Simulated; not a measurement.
Am87+, configuration [He] 2s2 2p4 (the NIST ground configuration). All-electron calculation, scalar-relativistic Kohn-Sham, exchange-only LDA, spin-polarised, spherical densities, point nucleus; open shells are filled with parallel spins first (spin-orbit coupling, left out, can overturn this in heavy ions). Program: a radial shooting solver on a logarithmic mesh with Libxc functionals. Some entries of the table are withheld. Estimate them.

orbital,occ.,eigenvalue (eV),<1/r> (bohr^-1),<r> (bohr)
1s up,1,-135922.2,130.7,0.01297
1s down,1,-135872.4,130.8,0.01297
2s up,1,-33241.79,31.49,0.05345
2s down,1,-33166.19,31.45,0.05350
2p up,3,-29048.45,25.76,(1)
2p down,1,-28963.88,25.74,(2)
3s up,0,-13809.10,(3),(4)
3s down,0,-13785.78,(5),(6)
3p up,0,-12588.84,11.07,0.1294
3p down,0,-12564.34,11.05,0.1296

Answer. 
(1) 2p up <r> (bohr): 0.04989
(2) 2p down <r> (bohr): 0.04995
(3) 3s up <1/r> (bohr^-1): 12.70
(4) 3s up <r> (bohr): 0.1283
(5) 3s down <1/r> (bohr^-1): 12.68
(6) 3s down <r> (bohr): 0.1285

The calculation behind this needed 0.1 s of wall time on one thread (processor not recorded).
